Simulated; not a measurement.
A geometry optimisation was started from the structure below. [Al(Me)(OiPr)]+, ligands placed rigidly round Al1: bent 120.

```xyz
16

Al     1.5905     0.3910    -1.2423
C      3.2920     0.3910    -0.2599
H      3.3455    -0.5137     0.3576
H      3.3470     1.2789     0.3815
H      4.1228     0.4003    -0.9758
O      0.2008     0.3910    -0.4399
C     -1.0695     0.2747     0.2562
C     -1.0415    -1.0053     1.0677
C     -2.1778     0.2968    -0.7775
H     -1.1350     1.1472     0.9118
H     -0.9832    -1.8689     0.4071
H     -1.9460    -1.0818     1.6659
H     -0.1829    -1.0109     1.7370
H     -2.0994     1.1868    -1.3993
H     -2.1206    -0.5856    -1.4121
H     -3.1427     0.3088    -0.2779
```
Charge +1, spin multiplicity 1.

Problem. Where does a relaxation with B3LYP (VWN5)/def2-TZVP, restricted as run take it?

Solution. After 15 energy evaluations the energy has fallen by 16.4 kcal/mol and the intended bonds are there, in a shape that is linear. The end point (C1, close to Cs): very flat minimum (lowest mode 9i cm⁻¹; its symmetry is not resolved).

Final geometry:
```xyz
16

Al     1.7502     0.4013    -0.1588
C      3.6254     0.5065    -0.5362
H      4.1281    -0.3687    -0.1206
H      4.0351     1.4120    -0.0850
H      3.7764     0.5360    -1.6168
O      0.1831     0.3266     0.1652
C     -1.2501     0.2035     0.4298
C     -1.4903    -1.0765     1.2044
C     -1.9934     0.2820    -0.8883
H     -1.4896     1.0695     1.0495
H     -1.2299    -1.9519     0.6057
H     -2.5474    -1.1495     1.4651
H     -0.9166    -1.0922     2.1320
H     -1.7694     1.2104    -1.4152
H     -1.7436    -0.5652    -1.5305
H     -3.0680     0.2564    -0.7003
```

Bonds are judged by distance (1.2 times the sum of covalent radii, 1.32 for bridging hydrogen, 1.5 where pieces are held stiffly; atoms across a flat four-ring of two O, N, S or halogen bridges, and doubly bridged s-block atoms, are not joined).
